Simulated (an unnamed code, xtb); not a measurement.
## C4H8F2O: which of two isomers lies lower

Structure I is `CCC(F)(F)OC`, a singlet and structure II is `CC(C)(O)C(F)F`, a singlet. Both are isolated molecules in the gas phase, relaxed with PBE-D3(BJ)/def2-SVP; each stands in its lowest conformer found.

I (Å):

```xyz
15

C    -1.8313   -2.5490    0.2202
C    -1.6191   -1.0492    0.4049
C    -0.2580   -0.5754   -0.0713
C     1.1114    1.3414   -0.2953
F     0.7508   -1.2554    0.5918
F    -0.0709   -0.9002   -1.4050
O    -0.1331    0.7681    0.1163
H    -2.8335   -2.8515    0.5802
H    -1.7476   -2.8304   -0.8478
H    -1.0723   -3.1269    0.7830
H    -2.3749   -0.4593   -0.1519
H    -1.7044   -0.7541    1.4703
H     1.0446    2.4207   -0.0693
H     1.9597    0.8958    0.2639
H     1.2757    1.1982   -1.3832
```

II (Å):

```yaml
atoms:
  - { symbol: C, position_ang: [-1.7429, 0.0884, 0.3697] }
  - { symbol: C, position_ang: [-0.7498, -0.9144, -0.2386] }
  - { symbol: C, position_ang: [0.6412, -0.7811, 0.3764] }
  - { symbol: C, position_ang: [-0.6784, -0.6842, -1.7615] }
  - { symbol: F, position_ang: [0.2602, -1.4812, -2.3434] }
  - { symbol: F, position_ang: [-1.9006, -1.0255, -2.3094] }
  - { symbol: O, position_ang: [-1.1759, -2.2519, -0.0073] }
  - { symbol: H, position_ang: [-2.7382, -0.0114, -0.1080] }
  - { symbol: H, position_ang: [-1.4056, 1.1378, 0.2445] }
  - { symbol: H, position_ang: [-1.8507, -0.1208, 1.4511] }
  - { symbol: H, position_ang: [0.5788, -0.9706, 1.4653] }
  - { symbol: H, position_ang: [1.3219, -1.5274, -0.0737] }
  - { symbol: H, position_ang: [1.0577, 0.2333, 0.2179] }
  - { symbol: H, position_ang: [-1.9803, -2.3782, -0.5481] }
  - { symbol: H, position_ang: [-0.4650, 0.3751, -2.0359] }
```

Problem. Estimate which is lower in electronic energy at CCSD(T)/def2-SVP + ΔMP2/def2-TZVPP, and by roughly how much.

Solution. Too close to call at this level: CCSD(T)/def2-SVP + ΔMP2/def2-TZVPP gives E(II) − E(I) = +0.75 kcal/mol.

How the difference moves with the method:

```tsv
level	geometry	E(II) − E(I) (kcal/mol)	departure from the last row (kcal/mol)	job, with rough time for the two
GFN2-xTB	GFN2-xTB	+9.63	+8.88	optimisation
HF/STO-3G	GFN2-xTB	+13.69	+12.94	single point, 0.42 s
r2SCAN-D4/def2-SVP	GFN2-xTB	+5.63	+4.88	single point, 2.6 s
PBE-D3(BJ)/def2-SVP	PBE-D3(BJ)/def2-SVP	+4.90	+4.15	optimisation, 11 s
HF/def2-SVP	PBE-D3(BJ)/def2-SVP	+7.70	+6.95	part of the CCSD(T) run
MP2/def2-SVP	PBE-D3(BJ)/def2-SVP	+2.97	+2.22	part of the CCSD(T) run
CCSD(T)/def2-SVP	PBE-D3(BJ)/def2-SVP	+3.77	+3.02	single point
CCSD(T)/def2-SVP + ΔMP2/def2-TZVPP	PBE-D3(BJ)/def2-SVP	+0.75		single point, 44 s
```

As drawn, II has 1 C–C, 1 O–H in place of 1 C–O, 1 C–H.

The largest departure from CCSD(T)/def2-SVP + ΔMP2/def2-TZVPP is that of HF/STO-3G, 12.94 kcal/mol. The last row adds to CCSD(T) the change of the MP2 difference between the two basis sets, here −3.02 kcal/mol, a large step that makes the value less sure.

With thermal terms from frequencies at re-optimised GFN2-xTB minima (ideal gas, soft modes damped towards free rotors, one conformer each, 298.15 K, 1 atm): the zero-point term adds −0.10 kcal/mol; ΔH is +0.68 and ΔG +0.87 kcal/mol.

The correlated steps freeze 7 core orbitals. Programs: unnamed code, xtb 6.7.1; the last row on 4 threads of Intel(R) Xeon(R) Platinum 8375C CPU @ 2.90GHz (Ice Lake) on a shared host.

Wall time of the runs with 15 atoms in the input: unnamed code (10 runs), 0.2 to 17 s each. They ran on 4 threads of Intel Xeon Platinum 8375C (Ice Lake). Each time covers all that its run computed. The machines were shared, and the unnamed code was a development build.
